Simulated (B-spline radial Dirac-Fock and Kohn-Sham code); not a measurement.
Binding energies of Fm³⁺

System: fermium as Fm³⁺, [Rn] 5f9 7s2 (an excited configuration); nuclear rms radius 5.8852 fm (A = 257).

Model: Dirac-Fock (average of configuration) total-energy differences with a finite nucleus, the Breit interaction including its frequency dependence, and self-energy and vacuum-polarisation corrections. Program: a radial B-spline solver. The model has no electron correlation. Energies are counted from the vacuum level.

All terms are in eV, carry their sign (relaxation lowers the binding energy) and add up to the binding energy; ⟨r⟩ is the mean radius of the orbital in the initial state.

```
subshell  −ε (Koopmans)  relaxation    Gaunt  retardation  self-energy  vacuum polarisation  binding energy  ⟨r⟩ (bohr)
       K       143079.2     -113.37  -715.00        69.72      -483.77               137.63        141974.5       0.012
      L1        27853.3      -67.79   -91.20         7.35       -84.04                23.43         27641.1       0.049
      L2        26918.2      -74.35  -152.44        13.36       -11.20                 3.76         26697.4       0.040
      L3        21066.6      -66.32   -91.77        22.97        -7.82                -0.66         20923.0       0.051
      M1         7343.0      -38.99   -18.79         1.59       -19.73                 5.56          7272.6       0.129
      M2         6914.7      -40.86   -31.01         2.15        -3.16                 0.99          6842.8       0.121
      M3         5525.0      -36.43   -18.11         4.79        -2.14                -0.21          5472.9       0.141
      M4         4864.0      -40.50   -13.72         1.39         1.17                -0.24          4812.1       0.121
      M5         4598.9      -39.12    -9.70         1.52         0.52                -0.22          4551.9       0.127
      N1         2043.2      -18.96    -4.54         0.39        -5.40                 1.54          2016.2       0.279
      N2         1843.5      -19.26    -7.58         0.49        -0.75                 0.26          1816.7       0.276
      N3         1461.9      -16.93    -3.96         1.19        -0.49                -0.08          1441.6       0.314
      N4         1148.1      -17.41    -2.40         0.20         0.38                -0.08          1128.8       0.308
      N5         1080.0      -16.76    -1.41         0.24         0.21                -0.08          1062.2       0.318
      N6          666.4      -18.03    -0.08        -0.11         0.36                -0.06           648.5       0.302
      N7          647.7      -17.67     0.38        -0.10         0.29                -0.06           630.6       0.307
      O1          523.7       -8.00    -1.06         0.08        -1.41                 0.40           513.8       0.570
      O2          439.0       -7.73    -1.74         0.09        -0.14                 0.06           429.5       0.588
      O3          340.7       -6.42    -0.80         0.28        -0.07                -0.03           333.6       0.665
      O4          213.8       -5.68    -0.31         0.02         0.13                -0.03           208.0       0.726
      O5          198.8       -5.32    -0.10         0.03         0.09                -0.03           193.4       0.753
    O6,7          58.21       -3.40     0.18        -0.03         0.08                -0.02           55.02       1.001
      P1          114.6       -1.78    -0.20         0.01        -0.29                 0.08           112.5       1.223
      P2          84.97       -1.63    -0.30         0.01        -0.01                 0.01           83.05       1.331
      P3          65.85       -1.10    -0.11         0.05         0.01                -0.01           64.68       1.548
      Q1          30.57       -0.15    -0.03         0.00        -0.05                 0.01           30.36       2.832
```

For the deepest level, K (1s), the Breit terms make up -0.455 % of the binding energy, QED -0.244 % and orbital relaxation -0.080 %.

Spin-orbit splittings: 2p 5774.4 eV, 3p 1369.9 eV, 3d 260.3 eV, 4p 375.1 eV, 4d 66.61 eV, 4f 17.92 eV, 5p 95.92 eV, 5d 14.53 eV.

Values without a named source are computed, but for edge energies of neutral atoms, which are taken from tables.
